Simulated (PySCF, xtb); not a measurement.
Si(H)(Cl)2(OMe) (CH4Cl2OSi), SMILES CO[SiH](Cl)Cl.

GFN2-xTB in xtb at its own geometry gives an orbital gap of 6.92 eV and a dipole moment of 2.98 D.

Geometry optimised at PBE0-D3(BJ)/def2-SVP. One conformer was computed; it need not be the lowest.

What does PySCF with PBE/def2-TZVP give? (An estimate is asked for; the answer gives what the named calculation found.)

gap 6.76 eV (levels -7.29 and -0.53 eV), dipole 1.92 D.
